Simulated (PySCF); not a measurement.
H$_{2}$P (SMILES [PH2]), doublet, at a GFN2-xTB geometry, with bond 2-1 at 1.8 times its length.

Input for PySCF:
```python
from pyscf import gto, scf

mol = gto.M(
    atom='''
P     0.00300800   -0.00080054    0.11434732
H    -0.04269042    1.80462210   -1.62262136
H    -0.02274002   -0.99020401   -0.86457453
''',
    basis='cc-pvdz',
    spin=1,
    verbose=4,
)

mf = scf.UHF(mol)
mf.kernel()
mo_i, mo_e, stable_i, stable_e = mf.stability(internal=True, external=True, return_status=True, nroots=6, tol=1e-6)
print('internally stable:', stable_i, ' externally stable:', stable_e)
if not stable_i:
    umf = mf.copy()
    umf.scf_summary = {}
    umf.kernel(umf.make_rdm1(mo_i, mf.mo_occ))
```

### Question
What does the first SCF of this run, before the stability analysis, give for the total energy, HOMO energy, <S^2>?

### Answer

| Item | Result |
|---|---|
| total energy | -341.7389 Eh |
| HOMO energy | -9.20 eV |
| <S^2> | 0.768 |

These values belong to the state on which the first SCF converged, which isn't the lowest: the stability analysis finds it internally unstable, and the second SCF converges on a lower UHF solution at -341.7743 Eh, with a strongly spin-contaminated <S^2> of 1.577.
